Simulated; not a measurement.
`SCc1ccccc1` + H–F → `FCc1ccccc1` + H₂S  (substitution at a C–S bond)

Computed with an electronic-structure code on PBE0-D4/def2-TZVP structures; ΔE is electronic, products minus reactants. CBS: MP2 limit from def2 TZ/QZ plus the TZ coupled-cluster correction, frozen cores. This one scheme is used for every species. Functionals use def2-TZVPP. HSE06 is defined as in plane-wave codes. One conformer a species, not always the lowest.

| level | ΔE (kJ/mol) |
| --- | --- |
| PBE-D4 | 34.8 |
| r2SCANh | 27.4 |
| HSE06 | 29.9 |
| MP2/def2-QZVPP | 55.1 |

Problem. What does CCSD(T)/CBS give? (An estimate is asked.)

Solution. The calculation gave: +42.4 kJ/mol. The listed levels differ from it by -7.6, -15.0, -12.5, 12.7 kJ/mol.

Largest T1 diagnostic among the species: 0.010.

Leaving LDA and LC-ωPBE aside and taking each functional with its dispersion term where it has one, the values, not all of them listed here, spread over 18.6 kJ/mol, from CAM-B3LYP-D4 to revPBE-D4. The D4 term adds +11.3 kJ/mol with B3LYP and +6.4 kJ/mol with PBE0; it sums over pairs of atoms, weighted by their polarisabilities, and B3LYP, whose exchange is more repulsive, gets the larger term. In def2-TZVPP, CCSD(T) changes the Hartree–Fock value by +26.8 kJ/mol (the triples alone add +4.4 kJ/mol) and MP2 changes it by +41.9 kJ/mol.

B3LYP here is the variant with VWN-RPA as its local correlation; programs differ in this.

CCSD(T)/CBS has its own doubt, a few kJ/mol and more with outer-core shells, so smaller differences from it don't rank the levels.

Wall times of runs on species here (2 to 16 atoms): revPBE-D4/def2-TZVPP single point (4 runs), 0.15 to 7 s each on 2 to 4 threads, plus one NVIDIA H100 GPU for one of the runs; PBE0-D4/def2-TZVP vibrational analysis (4 runs), 1.2 s to 10 min each on 2 to 4 threads, plus one NVIDIA H100 GPU for one of the runs. They ran on AMD EPYC 7R13 or Arm Neoverse V1 (where recorded). Some hosts and some GPUs were shared with other jobs. The program was a development build.
